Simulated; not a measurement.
The numbers below are computed, except where a source is named.
The berkelium ion Bk3+, configuration [Rn] 5f8. Level of theory: scalar-relativistic Kohn-Sham, Slater X-alpha with alpha = 0.657, spin-polarised, spherical densities, point nucleus; open shells are filled with parallel spins first (spin-orbit coupling, left out, can overturn this in heavy ions) (a radial shooting solver on a logarithmic mesh with Libxc functionals).

Normalised radial functions P(r) = r R(r), r in bohr:

```
   r/bohr * 5f up, o 5f down (the largest magnitude, 1, reaches the edge; | marks zero, & curves that meet)
0.0005971                             &
0.0006951                             &
0.0008027                             &
 0.000927                             &
 0.001079                             &
 0.001246                             &
 0.001439                             &
 0.001662                             &
 0.001935                             &
 0.002235                             &
 0.002581                             &
 0.003005                             &
  0.00347                             &
 0.004008                             &
 0.004666                             &
 0.005388                             &
 0.006223                             &
 0.007187                             &
 0.008367                             &
 0.009662                             &
  0.01116                             &
  0.01299                             &
    0.015                             &
  0.01733                             &
  0.02017                             &
   0.0233                             &
   0.0269                             &
  0.03107                             &
  0.03617                             &
  0.04177                             |&
  0.04824                             |&
  0.05616                             |&
  0.06486                             | &
  0.07491                             |  &
   0.0872                             |   &
   0.1007                             |     &
   0.1163                             |       &
   0.1343                             |         &
   0.1564                             |           &
   0.1806                             |            &
   0.2086                             |             &
   0.2428                             |            &
   0.2804                             |          &
   0.3238                             |      &
    0.377                             | &
   0.4354                        &    |
   0.5028                 &           |
   0.5807           &                 |
    0.676      &                      |
   0.7807   &                         |
   0.9017  &                          |
     1.05   *o                        |
    1.212      &                      |
      1.4         &                   |
     1.63             &               |
    1.882                o*           |
    2.174                    &        |
    2.511                      o*     |
    2.923                         &   |
    3.375                          o* |
    3.898                            &|
    4.538                            &|
    5.241                             &
```

5f up: eigenvalue -31.647 eV, 1 radial node at r = 0.392 bohr, <r> = 1.16 bohr, 90 % of the charge inside 1.84 bohr. 5f down: eigenvalue -27.898 eV, 1 radial node at r = 0.392 bohr, <r> = 1.19 bohr, 90 % of the charge inside 1.91 bohr.

Run time: the calculation behind this needed 0.41 s on one thread (processor not recorded).
